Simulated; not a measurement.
## Molecular dynamics of BrH2OSi

Input file:

```yaml
crystal:
  periodic: [false, false, false]
  atoms:
    - { symbol: O, position_ang: [-1.411728, -0.297805, 0.338405] }
    - { symbol: Si, position_ang: [0.129816, 0.137294, 0.0099] }
    - { symbol: Br, position_ang: [1.755521, -1.376108, 0.068795] }
    - { symbol: H, position_ang: [-1.100598, 0.048434, -0.998357] }
    - { symbol: H, position_ang: [0.676989, 1.414587, 0.539858] }
magnetization:
  spin_polarized: true
  initial_magnetization: 1
basis:
  gaussian: { orbitals: def2-SVP }
hamiltonian:
  xc: b3lyp
  dispersion: d4
md:
  timestep: 0.5
  n_steps: 200
  ensemble: nve
  temperature: 300.0
  initial_velocities: maxwell_boltzmann
  seed: 4049
```

Run as:

```bash
$ dft run input.yaml --threads 2 --pin off --max-ram 3072MiB --backend cpu --events-out ev --progress --plain --runs-dir out
```

It starts at the highest image of a converged band, a first-order saddle point between two minima.

Output, in part (step lines, the closing report, with atoms numbered from 0):

```
md step     0: t =     0.00 fs  T =   300.0 K  F+E_penalty+E_count = -79991.22221462 eV  E_kin = 0.116334 eV  conserved = -79991.10588062 eV  (30 SCF iters)
[... lines left out ...]
Total energy: -79991.95487233 eV, -2939.6501210635 hartree
Atom 0 at    -1.293822    -0.450357     0.150061 Å, force    -1.894678    -2.112864     2.230853 eV/Å
Atom 1 at     0.285319     0.219512     0.043607 Å, force    -3.630556     0.563146     1.739649 eV/Å
Atom 2 at     1.689451    -1.352691     0.060430 Å, force     2.010854    -1.982228    -0.288993 eV/Å
Atom 3 at    -1.931199    -1.151790     0.847971 Å, force     3.490516     3.284154    -3.050785 eV/Å
Atom 4 at     0.540896     0.889110     1.406890 Å, force     0.023864     0.247791    -0.630724 eV/Å
Dipole moment:    -0.121479    -0.042231     0.173072 e Å
```

The steps, from the saved trajectory:

```csv
time (fs),T (K),potential energy less start (eV),conserved less start (meV/atom)
0.0,300,0.000,0.00
3.0,236,0.025,0.03
6.0,212,0.034,0.05
9.0,383,-0.032,0.09
12.0,1267,-0.374,0.26
15.0,2769,-0.954,0.81
18.0,3973,-1.429,-0.85
21.0,2781,-0.961,0.33
24.0,4284,-1.556,-2.25
27.0,3971,-1.433,-1.94
30.0,2105,-0.697,0.50
33.0,4051,-1.465,-2.14
36.0,4409,-1.605,-2.30
39.0,2276,-0.765,0.30
42.0,2948,-1.033,-1.27
45.0,673,-0.137,1.49
48.0,1793,-0.581,-0.35
51.0,2334,-0.788,0.25
54.0,4654,-1.695,-1.39
57.0,4398,-1.596,-1.49
60.0,2157,-0.718,0.48
63.0,3762,-1.354,-2.41
66.0,3961,-1.432,-2.47
69.0,2320,-0.781,0.39
72.0,4306,-1.560,-1.38
75.0,3335,-1.178,-0.22
78.0,1608,-0.506,0.24
81.0,1016,-0.276,0.28
84.0,3294,-1.165,-0.68
87.0,4871,-1.777,-0.92
90.0,3462,-1.225,0.16
93.0,3835,-1.373,-0.36
96.0,3488,-1.225,2.23
99.0,2962,-1.033,-0.09
```

All steps were run. The conserved energy stayed within 2.6 meV per atom of its start (net change 0.39 meV per atom), so the integration is sound. The system heated up, since it started high on the potential surface and ran downhill. A run of 0.1 ps of so small a system gives no equilibrium averages.

The step under study would form Si2–H4 and break O1–H4. These pairs go: Si2–H4 1.59 → 2.73 Å, O1–H4 1.42 → 1.18 Å. In the last frame they stand as before the step (other bonds may differ from the relaxed reactants and products). These pairs come and go: their bonding changes 8 times, last at 85 of 100 fs, so the outcome isn't settled. It ends as one piece, BrH2OSi. Pairs count as bonded within 1.25 times the sum of covalent radii (0.12 Å more for H–H).

Last frame:

```xyz
5
Properties=species:S:1:pos:R:3
O -1.294 -0.450 0.150
Si 0.285 0.220 0.044
Br 1.690 -1.353 0.060
H -1.931 -1.152 0.848
H 0.541 0.889 1.407
```

Time of the run: 6.5 min on 2 threads of Arm Neoverse V1, on a shared host, peak memory 0.2 GiB.
